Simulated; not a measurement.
S II, 15 electrons, occupied as [Ne] 3s2 3p3. All-electron calculation, Dirac Kohn-Sham, exchange-only LDA, spin-unpolarised, spherical densities, finite nucleus; open shells fill j = l - 1/2 first; Fermi nuclear charge, rms radius 3.2611 fm. Program: a radial shooting solver on a logarithmic mesh with Libxc functionals.

Radial electron density D(r) = 4 pi r^2 rho(r):

```
   r/bohr * D(r) (the largest magnitude, 18.1, reaches the edge; | marks zero)
 0.003129 |*
 0.003977 |*
 0.005097 | *
 0.006479 |   *
 0.008303 |     *
  0.01056 |       *
  0.01342 |           *
   0.0172 |                 *
  0.02186 |                        *
  0.02779 |                                *
  0.03561 |                                         *
  0.04527 |                                                 *
  0.05801 |                                                      *
  0.07375 |                                                      *
  0.09375 |                                                 *
   0.1201 |                                         *
   0.1527 |                                    *
   0.1942 |                                     *
   0.2488 |                                             *
   0.3163 |                                                    *
   0.4053 |                                                 *
   0.5152 |                                    *
    0.655 |                    *
   0.8394 |          *
    1.067 |        *
    1.367 |         *
    1.738 |        *
     2.21 |     *
    2.832 | *
      3.6 |*
    4.576 *
    5.864 *
```

D(r) has 3 maxima, at r = 0.0659, 0.340, 1.41 bohr, and minima at 0.164, 1.03 bohr, inside which lie 2.19, 10.39 electrons.

Time and hardware: the run behind this needed 0.07 s (wall time) on one thread (processor not recorded).
